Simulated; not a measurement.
InCl2Me (CH3Cl2In): single points at one geometry.

```yaml
crystal:
  periodic: [false, false, false]
  atoms:
    - {symbol: In, position_ang: [0.496125, 0.864476, 0.001728]}
    - {symbol: Cl, position_ang: [2.841296, 1.047429, 0.027029]}
    - {symbol: Cl, position_ang: [-0.525033, 2.983228, -0.042127]}
    - {symbol: C, position_ang: [-0.572272, -0.992712, 0.009865]}
    - {symbol: H, position_ang: [-0.646659, -1.344586, -1.028956]}
    - {symbol: H, position_ang: [-1.576901, -0.832276, 0.422594]}
    - {symbol: H, position_ang: [-0.016557, -1.725559, 0.609858]}
basis:
  gaussian: {orbitals: def2-TZVP, initial_orbitals: start.molden}
hamiltonian: {xc: {name: PBE-QIDH}}
scf: {omitted_lower_state_checks: [starts]}
```

The file start.molden holds the orbitals of an earlier run on this structure, at another level or in another basis.

```sh
$ dft run in.yaml --threads 4 --pin off --events-out ev --progress --plain --max-ram 3916MiB
```

Output, abridged:

```
Functional definition: PBE-QIDH
1253 factors; integrals over basis functions are off by at most 1.2e-3 eV
mean field evaluation 1: about -31280.7518 eV, gradient 2.1e1 eV
mean field evaluation 2: about -31281.0487 eV, gradient 4.6e-1 eV
mean field evaluation 4: about -31281.0914 eV, gradient 2.4e-3 eV
mean field evaluation 8: about -31281.0914 eV, gradient 1.7e-6 eV
mean field -31281.09143983 eV, -1149.5589073284 hartree, gradient 1.8e-6 eV, S^2 0.000000; 0 other end points of the search recorded, 0 dependent functions left out
15 core orbitals not correlated: weight in the atoms' cores, before any rotation towards them, 1.000 or more for the frozen orbitals, at most 0.000 for the correlated occupied ones
reference -31281.09145525 eV, -1149.5589078951 hartree; 17, 17 occupied and 141, 141 virtual orbitals, 1253 factors
second order -25.07072682 eV of doubles, -0.00000000 eV of singles
Total energy: -31289.44836419 eV, -1149.8660186341 hartree
Checks for a lower state left out: starts
```

It took 2.8 s on 4 threads of Arm Neoverse V2 on a shared host.

As the first input, with `hamiltonian: {xc: {name: CAM-B3LYP}, dispersion: d4}`, `output: {orbitals: {seedname: orbitals}}` (abridged; 2 s):

```
Functional definition: CAM-B3LYP
mean field -31308.86025843 eV, -1150.5793925898 hartree, gradient 1.4e-5 eV, S^2 0.000000
Total energy: -31309.00301729 eV, -1150.5846388808 hartree
Checks for a lower state left out: starts
```

Geometry: r2SCAN-D4/def2-SVP.

In the def2 sets In takes a core potential; there is no spin–orbit coupling. Correlated methods freeze 15 core orbitals; core or outer-core shells of In are correlated, in sets that lack core-valence functions.
